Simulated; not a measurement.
Reaction (isomerisation): `C[NH][SnH]([F])[O]C` → `C[N](C)[SnH]([OH])[F]`

Computed with an electronic-structure code on PBE0-D4/def2-TZVP structures; ΔE is electronic, products minus reactants. CBS: MP2 limit from def2 TZ/QZ plus the TZ coupled-cluster correction, frozen cores. DFT in def2-TZVPP. def2 core potentials past Kr. For Sn outer-core shells are correlated without core-valence functions, which leaves a few kJ/mol of doubt a bond. Each species was taken in one conformer, which may not be the lowest.

| level | ΔE (kcal/mol) |
| --- | --- |
| r2SCAN | -7.4 |
| SCS-MP2/def2-TZVPP | -7.7 |
| CCSD/def2-TZVPP | -7.3 |
| HF/CBS(def2) | -4.8 |

Q: What does CCSD(T)/CBS give? (An estimate is asked.)

A: Computed: -7.9 kcal/mol. The listed levels differ from it by 0.5, 0.2, 0.6, 3.1 kcal/mol.

Largest T1 diagnostic among the species: 0.013.

In def2-TZVPP, CCSD(T) changes the Hartree–Fock value by −2.9 kcal/mol (the triples alone add −0.3 kcal/mol) and MP2 changes it by −4.1 kcal/mol.

CCSD(T)/CBS has its own doubt, a few kJ/mol and more with outer-core shells, so smaller differences from it don't rank the levels.

Wall-clock times of runs on species here (14 atoms): PBE0-D4/def2-TZVPP single point (2 runs), 2.5 to 3 s each; PBE0-D4/def2-TZVP relaxation (2 runs), 27 to 37 s each. They ran on one NVIDIA H100 GPU, with 2 threads of AMD EPYC 7R13. The hosts and some GPUs were shared, so the times are rough. The program was a development build.
